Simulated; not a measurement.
Two structures, one formula

Two relaxed structures of CH$_{3}$NSi$_{2}$, closed shell (PBE0-D4/def2-TZVP; forces vanish, vibrations not checked).

A:

```xyz
7
angstrom
N -2.0937 0.9636 -0.0856
Si -0.6665 0.2864 -0.1218
C 0.7342 -0.1498 0.9040
Si 1.2201 -0.7180 -0.6767
H -2.7244 1.0927 -0.8600
H 1.0459 -0.0730 1.9393
H 2.4844 -1.4019 -1.0993
```

B:

```
7
angstrom
N -2.1186 0.9152 -0.0225
Si -0.6053 0.2140 -0.2835
C 0.6318 -0.1258 0.8846
Si 1.4152 -0.7238 -0.6491
H -2.7797 1.0781 -0.7625
H 0.9694 -0.0983 1.9142
H -2.4457 1.2100 0.8833
```

Program: an electronic-structure code. Basis: def2-TZVPP. Cores are frozen in the correlated methods. B3LYP uses VWN-RPA correlation.

Task: Which structure is lower at CCSD(T), and by how much? (An estimate is asked for; the value comes from the calculation.)

Result: The calculation gives: B, by 126.1 kJ/mol (electronic energy, against the other). By their contacts, A is CH₃NSi₂ ([NH][Si]1[CH][SiH]1) and B is CH₃NSi₂ ([NH2][Si]1[CH][Si]1).

All methods give the same order:

| method | E(B) − E(A) (kJ/mol) |
| --- | --- |
| PBE-D4 | -113.2 |
| r2SCAN-D4 | -109.9 |
| PBE0-D4 | -128.3 |
| B3LYP-D4 | -123.5 |
| wB97M-V | -139.5 |
| HF | -153.7 |
| MP2 | -116.8 |
| CCSD | -134.6 |
| CCSD(T) | -126.1 |

No T1 diagnostic of these runs exceeds 0.021.

Labels in which every atom is bracketed show which atoms are joined, not bond orders.

For scale, one of the runs: CCSD(T)/def2-TZVPP, 188 basis functions, launched by `dft run in.yaml --threads 2 --pin off --events-out ev --progress --plain --max-ram 4352MiB`. Time: 42 s of wall clock on 2 CPU threads of an Arm Neoverse V1; the host was shared. Peak host memory: 1.8 GiB.
